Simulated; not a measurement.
Task: The table gives one normalised radial function P(r) = r R(r) of Fr in [Hg] 6p5.5 7s1 6d0.5 (r in bohr). Method: scalar-relativistic Kohn-Sham, BLYP, spin-polarised, spherical densities, finite nucleus; open shells are filled with parallel spins first (spin-orbit coupling, left out, can overturn this in heavy ions); Fermi nuclear charge, rms radius 5.6951 fm; computed with a radial shooting solver on a logarithmic mesh with Libxc functionals.

| r | P |
|---|---|
| 0.001903 | 0.0226 |
| 0.00315 | 0.0290 |
| 0.005257 | 0.0331 |
| 0.008772 | 0.0293 |
| 0.01464 | 0.0093 |
| 0.02423 | -0.0267 |
| 0.04043 | -0.0504 |
| 0.06746 | -0.0038 |
| 0.1117 | 0.0702 |
| 0.1863 | -0.0162 |
| 0.3109 | -0.0863 |
| 0.5188 | 0.1244 |
| 0.8588 | 0.0007 |
| 1.433 | -0.2351 |
| 2.391 | 0.1309 |
| 3.958 | 0.4958 |
| 6.605 | 0.3466 |
| 11.02 | 0.0734 |
| 18.39 | 0.0033 |

Which n and l does it have? It may be an empty orbital.

Result: n = 7, l = 0: the number of nodes gives n - l - 1 = 6, the rise at small r (about r^(l+1), flatter next to the nucleus through relativity) gives l, and the extent must fit the shell. The curve is that of 7s up; the table hardly tells the two spins apart. 7s up: eigenvalue -2.791 eV, 6 radial nodes at r = 0.0170, 0.0690, 0.177, 0.392, 0.860, 2.10 bohr, <r> = 5.10 bohr, 90 % of the charge inside 7.49 bohr.

Cost: the run behind this took 0.27 s of wall time on one thread (processor not recorded).
